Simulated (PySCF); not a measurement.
CH3BCl2S (SMILES CSB(Cl)Cl), singlet, at a GFN2-xTB geometry.

Here is a job for PySCF.
```python
from pyscf import gto, scf, mcscf, mp
import numpy

mol = gto.Mole()
mol.atom = '''
    B     0.016082    0.017057    0.389283
    Cl   -0.307772   -0.347060    2.048249
    Cl    1.148066    1.277998    0.012603
    S    -0.824341   -0.915724   -0.889049
    C    -0.169298   -0.183183   -2.430213
    H    -0.419724    0.871507   -2.462515
    H    -0.646479   -0.712607   -3.247214
    H     0.906037   -0.319441   -2.465101
'''
mol.basis = 'sto-3g'
mol.charge = 0
mol.spin = 0
mol.verbose = 3
mol.build()

mf = scf.RHF(mol)
mf.kernel()
mc = mcscf.CASSCF(mf, 6, 4)
mc.fix_spin_(ss=0.0)
noons, natorbs = mcscf.addons.make_natural_orbitals(mp.MP2(mf).run())
mc.kernel(natorbs)
occ = numpy.linalg.eigvalsh(mc.fcisolver.make_rdm1(mc.ci, mc.ncas, mc.nelecas))[::-1]
ss = mc.fcisolver.spin_square(mc.ci, mc.ncas, mc.nelecas)[0]
print('natural occupations', occ.round(4), ' <S^2>', round(ss, 4))
```

Q: What does this run give for the SCF-reference HOMO-LUMO gap, number of basis functions, natural occupations of the active orbitals, SCF-reference Mulliken (on the basis functions themselves) charges in atom order, SCF-reference dipole moment, total energy?

A: 
```json
{
 "SCF-reference HOMO-LUMO gap": "14.22 eV",
 "number_of_basis_functions": "40",
 "natural_occupations_of_the_active_orbitals": "1.97, 1.97, 0.03, 0.03, 0.00, 0.00",
 "SCF-reference Mulliken (on the basis functions themselves) charges in atom order": "B1 0.27, Cl2 -0.20, Cl3 -0.21, S4 0.15, C5 -0.26, H6 0.08, H7 0.08, H8 0.08",
 "SCF-reference dipole moment": "2.67 D",
 "total_energy": "-1366.0210 Eh"
}
```
